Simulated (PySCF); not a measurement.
ClF₂H₃Si₂, SMILES F[Si](F)([SiH3])Cl. Atoms are numbered in the order given.

```xyz
8

F     -1.3122    -0.3762    -1.3042
Si    -0.3682    -0.1338     0.0000
F     -1.3122    -0.3762     1.3042
Si     0.5548     2.0103     0.0000
Cl     1.1023    -1.5796     0.0000
H      1.4035     2.1568     1.2302
H      1.4035     2.1568    -1.2302
H     -0.5399     3.0388     0.0000
```

Geometry: PBE-D3(BJ)/def2-SVP.

Calculation: PBE/def2-TZVP (PySCF).

ESP charges are fitted to the potential on shells at 1.4 to 2.0 van der Waals radii. Atomic charges (e):

```json
[
 {"atom": "F1", "IAO": "-0.50", "Löwdin": "0.02", "meta-Löwdin": "-0.46", "ESP fit": "-0.18", "Mulliken": "___"},
 {"atom": "Si2", "IAO": "1.28", "Löwdin": "-0.39", "meta-Löwdin": "1.17", "ESP fit": "0.38", "Mulliken": "___"},
 {"atom": "F3", "IAO": "-0.50", "Löwdin": "0.02", "meta-Löwdin": "-0.46", "ESP fit": "-0.18", "Mulliken": "___"},
 {"atom": "Si4", "IAO": "0.21", "Löwdin": "0.12", "meta-Löwdin": "0.14", "ESP fit": "0.03", "Mulliken": "-0.03"},
 {"atom": "Cl5", "IAO": "-0.28", "Löwdin": "0.27", "meta-Löwdin": "-0.26", "ESP fit": "-0.09", "Mulliken": "___"},
 {"atom": "H6", "IAO": "-0.07", "Löwdin": "-0.01", "meta-Löwdin": "-0.04", "ESP fit": "0.00", "Mulliken": "0.01"},
 {"atom": "H7", "IAO": "-0.07", "Löwdin": "-0.01", "meta-Löwdin": "-0.04", "ESP fit": "0.00", "Mulliken": "0.01"},
 {"atom": "H8", "IAO": "-0.07", "Löwdin": "-0.01", "meta-Löwdin": "-0.04", "ESP fit": "0.02", "Mulliken": "0.01"}
]
```

Q: What belongs in the gaps? (An estimate is asked for; the answer gives what the named calculation found.)

A: 
- F1, Mulliken: -0.26
- Si2, Mulliken: 0.71
- F3, Mulliken: -0.26
- Cl5, Mulliken: -0.19

Computed Mayer and Wiberg (Löwdin basis) orders of the bonds:
```json
[
 {"bond": "F1–Si2", "Mayer": "1.15", "Wiberg": "1.73"},
 {"bond": "Si2–F3", "Mayer": "1.15", "Wiberg": "1.73"},
 {"bond": "Si2–Si4", "Mayer": "0.93", "Wiberg": "1.11"},
 {"bond": "Si2–Cl5", "Mayer": "1.20", "Wiberg": "1.86"},
 {"bond": "Si4–H6", "Mayer": "0.93", "Wiberg": "0.95"},
 {"bond": "Si4–H7", "Mayer": "0.93", "Wiberg": "0.95"},
 {"bond": "Si4–H8", "Mayer": "0.93", "Wiberg": "0.95"}
]
```
